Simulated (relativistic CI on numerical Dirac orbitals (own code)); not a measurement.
Fr XXXVI: computed level list

Calculated at this level of theory: Dirac-Coulomb-Breit CI, orbitals from a KLI potential per configuration, QED by a radiative potential, unscaled Slater integrals (own radial code, finite nucleus).

Configuration list (outside the closed core [Ar] 3d10 4p6 4d10): 4s2 4f6, 4s2 4f5 5s, 4s2 4f5 5p, 4s 4f7, 4s2 4f5 6s. Levels of other configurations are missing.

The lowest level is 4s2 4f6 5D_0, with 44 % of that term; Hund's rules for 4s2 4f6 give 7F with J = 0, of which the calculation keeps J, while another term leads.

| No. | Configuration | Term | J | E (cm⁻¹) | % | Landé g | jj configuration (%) |
| --- | --- | --- | --- | --- | --- | --- | --- |
| 1 | 4s2 4f6 | 5D | 0 | 0.0 | 44 |  | 4f5/2^6 (89) |
| 2 | 4s2 4f6 | 5D | 1 | 44350.2 | 47 | 1.494 | 4f5/2^5 4f7/2 (88) |
| 3 | 4s2 4f6 | 7F | 2 | 74857.5 | 58 | 1.428 | 4f5/2^4 4f7/2^2 (50) |
| 4 | 4s2 4f6 | 7F | 3 | 94498.7 | 60 | 1.385 | 4f5/2^4 4f7/2^2 (42) |
| 5 | 4s2 4f6 | 5G | 6 | 101161.5 | 22 | 1.139 | 4f5/2^5 4f7/2 (82) |
| 6 | 4s2 4f6 | 7F | 4 | 108089.2 | 55 | 1.358 | 4f5/2^4 4f7/2^2 (41) |
| 7 | 4s2 4f6 | 7F | 0 | 113169.8 | 61 |  | 4f5/2^4 4f7/2^2 (76) |
| 8 | 4s2 4f6 | 7F | 5 | 114976.8 | 43 | 1.320 | 4f5/2^4 4f7/2^2 (41) |
| 9 | 4s2 4f6 | 7F | 6 | 139990.2 | 29 | 1.094 | 4f5/2^4 4f7/2^2 (72) |
| 10 | 4s2 4f6 | 3F | 2 | 147173.7 | 31 | 0.922 | 4f5/2^4 4f7/2^2 (49) |
| 11 | 4s2 4f6 | 7F | 1 | 147796.0 | 40 | 1.340 | 4f5/2^4 4f7/2^2 (56) |
| 12 | 4s2 4f6 | 3G | 3 | 156190.1 | 27 | 0.956 | 4f5/2^5 4f7/2 (48) |
| 13 | 4s2 4f6 | 5L | 7 | 166044.3 | 41 | 1.015 | 4f5/2^4 4f7/2^2 (93) |
| 14 | 4s2 4f6 | 3H | 4 | 166465.1 | 22 | 0.997 | 4f5/2^5 4f7/2 (45) |
| 15 | 4s2 4f6 | 7F | 5 | 167293.2 | 24 | 1.028 | 4f5/2^4 4f7/2^2 (44) |
| 16 | 4s2 4f6 | 5D | 2 | 173604.2 | 45 | 1.249 | 4f5/2^4 4f7/2^2 (69) |
| 17 | 4s2 4f6 | 3M | 10 | 182460.6 | 34 | 1.067 | 4f5/2^4 4f7/2^2 (91) |
| 18 | 4s2 4f6 | 5L | 8 | 184653.7 | 39 | 1.042 | 4f5/2^4 4f7/2^2 (79) |
| 19 | 4s2 4f6 | 3H | 5 | 186850.1 | 16 | 1.070 | 4f5/2^4 4f7/2^2 (68) |
| 20 | 4s2 4f6 | 5D | 3 | 187590.9 | 23 | 1.114 | 4f5/2^4 4f7/2^2 (71) |
| 21 | 4s2 4f6 | 5L | 6 | 188153.9 | 23 | 1.092 | 4f5/2^4 4f7/2^2 (46) |
| 22 | 4s2 4f6 | 5H | 4 | 189782.7 | 28 | 1.070 | 4f5/2^4 4f7/2^2 (68) |
| 23 | 4s2 4f6 | 5G | 2 | 195609.1 | 34 | 1.096 | 4f5/2^4 4f7/2^2 (71) |
| 24 | 4s2 4f6 | 5L | 9 | 196433.4 | 43 | 1.075 | 4f5/2^4 4f7/2^2 (69) |
| 25 | 4s2 4f6 | 5H | 4 | 204921.6 | 24 | 0.992 | 4f5/2^4 4f7/2^2 (85) |
| 26 | 4s2 4f6 | 5D | 3 | 206059.7 | 22 | 1.143 | 4f5/2^4 4f7/2^2 (63) |
| 27 | 4s2 4f6 | 5I | 7 | 208198.4 | 24 | 1.094 | 4f5/2^4 4f7/2^2 (52) |
| 28 | 4s2 4f6 | 5I | 5 | 208596.0 | 26 | 1.059 | 4f5/2^4 4f7/2^2 (82) |
| 29 | 4s2 4f6 | 5K | 6 | 209171.6 | 26 | 1.059 | 4f5/2^4 4f7/2^2 (75) |
| 30 | 4s2 4f6 | 5D | 0 | 210947.5 | 65 |  | 4f5/2^3 4f7/2^3 (53) |

Energies count from the lowest computed level. Filled j subshells are mostly left out of the jj labels.

The mean weight of the leading LS term, summed over parents, in these 30 levels is 36 %, and that of the leading jj configuration (from the same eigenvectors) 65 %, so jj coupling describes them better and the LS labels are nominal.

At this charge energies of transitions that change n are usually good to better than 1 %, and those within a shell (Δn = 0) to a few per cent. Terms inside the open d or f shell come out 10 to 20 % too wide with unscaled integrals.

LS names give the leading component of a level, which can be under half, so a name can repeat, a term be missing and a line seem to break the LS rules.

Time and hardware: the run behind this took 1.1 s (wall time) on one thread (processor not recorded).
